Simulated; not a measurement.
Reactions of `O=C=C[SiH3]`.

Calculated with an electronic-structure code (gas phase, PBE0-D4/def2-TZVP geometries, no zero-point term in ΔE). CCSD(T)/CBS is the MP2 limit (def2-TZVPP, def2-QZVPP) plus CCSD(T) − MP2 in def2-TZVPP, frozen cores. This one scheme is used for every species. Functionals use def2-TZVPP. Elements past krypton have def2 core potentials. For Br, In, Te outer-core shells are correlated without core-valence functions, which leaves a few kJ/mol of doubt a bond. Scalar relativity is left out up to krypton. Each species was taken in one conformer, which may not be the lowest. Close contacts that the SMILES don't draw, and that count in the energies: F···B 1.87 Å in `B[SiH2]C(B)F`; S···Al 2.54 Å in `[AlH2][O]CS`; S···Al 2.50 Å in `[AlH2][O]CS[SiH3]`.

```csv
reaction,HF/CBS(def2) (kcal/mol),MP2/CBS(def2) (kcal/mol),ωB97X-V (kcal/mol),CCSD(T)/CBS(def2) (kcal/mol)
`O=C=C[SiH3]` + NH₃ → `NC=C=O` + SiH₄,29.6,33.8,29.2,31.4
`O=C=C[SiH3]` + `B[SiH2]C(B)F` → `BC(F)[SiH2][SiH3]` + `BC=C=O`,-23.5,-17.6,-18.0,-18.2
`O=C=C[SiH3]` + CH₃NH₂ → `NCC=C=O` + SiH₄,17.0,17.8,16.1,16.6
`O=C=C[SiH3]` + `[SiH3]O[CH](S)[InH2]` → `[SiH3]O[CH]([SiH3])[InH2]` + `O=C=CS`,14.8,14.3,13.6,13.3
`O=C=C[SiH3]` + `C[CH2][AlH][TeH]` → `[SiH3][CH2][AlH][TeH]` + `CC=C=O`,2.8,2.8,2.2,2.1
`O=C=C[SiH3]` + `CC(=N)O` → `C/C(O)=N\[SiH3]` + `C=C=O`,-4.4,-3.2,-3.5,-3.1
`O=C=C[SiH3]` + `CC1N[SiH2]1` → `CC1[SiH2]N1[SiH3]` + `C=C=O`,-11.3,-9.0,-8.8,-8.8
`O=C=C[SiH3]` + `C[CH2][AlH][Br]` → `[SiH3][CH2][AlH][Br]` + `CC=C=O`,2.7,2.8,2.2,2.1
`O=C=C[SiH3]` + `NCSCO` → `OCS[SiH3]` + `NCC=C=O`,-1.8,-1.4,-1.6,-2.0
`O=C=C[SiH3]` + `[AlH2][O]CS` → `[AlH2][O]CS[SiH3]` + `C=C=O`,-3.7,-6.4,-5.9,-6.3
```

Largest T1 diagnostic: 0.017, for `BC=C=O`.

Wall times of runs on species here (4 to 14 atoms): PBE0-D4/def2-TZVPP single point (26 runs), 0.45 to 25 s each on 2 to 4 threads, plus one NVIDIA H100 GPU for 2 of the runs; CCSD(T)/def2-TZVPP single point (26 runs), 1 s to 11 min each on 2 to 4 threads, plus one NVIDIA H100 GPU for 2 of the runs. They ran on various AMD EPYC, Arm Neoverse and Intel Xeon processors (where recorded). Some hosts and some GPUs were shared, and the program was a development build.
